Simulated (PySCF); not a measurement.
Two species compared at the same levels of theory.

First species: Au(CO)(OMe), C2H3AuO2 (singlet state).
SMILES: `C[O][Au]<-[C-]#[O+]`

Second species: CH₇F₃Si₃.
SMILES: `FC(F)(F)[SiH]([SiH3])[SiH3]`

Levels: CAM-B3LYP/def2-SVPD for dipole moment, HOMO energy, LUMO energy, HOMO–LUMO gap and static isotropic polarisability; TDDFT CAM-B3LYP/def2-SVPD for lowest singlet excitation; TDA CAM-B3LYP/def2-SVPD for lowest triplet excitation (Tamm–Dancoff); ΔSCF CAM-B3LYP/def2-SVPD for vertical ionisation energy; PBE0-D3(BJ)/def2-SVP for rotational constant A and rotational constant C. Geometries: PBE0-D3(BJ)/def2-SVP. Each structure is a single optimised conformer of the isolated species (atoms past krypton carry core potentials, spin–orbit coupling is left out). Electronic properties by PySCF.

The conformers computed, where there is a choice (atom-mapped SMILES and torsion angles):
- `[F:1][C:2]([F:3])([F:4])[SiH:5]([SiH3:6])[SiH3:7]`: F1–C2–Si5–Si6 179°

```
                                property    column X   column Y
                           dipole moment      2.68 D     2.38 D
                             HOMO energy    -8.31 eV   -9.67 eV
                             LUMO energy    -1.08 eV    0.37 eV
                           HOMO–LUMO gap     7.23 eV   10.04 eV
               lowest singlet excitation     4.18 eV    6.71 eV
lowest triplet excitation (Tamm–Dancoff)     3.99 eV    5.93 eV
         static isotropic polarisability     64.6 au   103.9 au
              vertical ionisation energy     9.00 eV   10.34 eV
                   rotational constant A  33.310 GHz  1.425 GHz
                   rotational constant C   1.309 GHz  0.762 GHz
```

Q: Which column belongs to which species?

A: Column X is the first species and column Y the second. The first has 8 atoms and 110 electrons, the second 14 and 82.

Q: How does each property change from the first species to the second?

A: dipole moment -0.30 D; HOMO energy -1.36 eV; LUMO energy +1.45 eV; HOMO–LUMO gap +2.81 eV; lowest singlet excitation +2.53 eV; lowest triplet excitation (Tamm–Dancoff) +1.94 eV; static isotropic polarisability +39.3 au; vertical ionisation energy +1.34 eV; rotational constant A -31.885 GHz; rotational constant C -0.547 GHz.

On the first: The polarisability is 9.57 Å³ as a volume (1 au = 0.148185 Å³). S1 lies 3.05 eV below the HOMO–LUMO gap; its leading configuration is HOMO→LUMO, weight 0.95. Atoms past krypton carry effective core potentials; spin–orbit coupling is left out.

On the second: The ΔSCF ionisation energy exceeds −ε(HOMO) by 0.67 eV with CAM-B3LYP. The polarisability is 15.39 Å³ as a volume (1 au = 0.148185 Å³), or 1.27 au for each of the 82 electrons.

Wall times with 8 to 14 atoms in the input: PBE0-D3(BJ)/def2-SVP geometry optimisation (2 runs), 42 s to 2.1 min each; TDDFT CAM-B3LYP/def2-SVPD (2 runs), 70 s to 3.6 min each. They ran on one thread of Arm Neoverse N1 (where recorded). The times give a sense of scale, and aren't a controlled comparison. Some hosts were shared, so the times are rough.
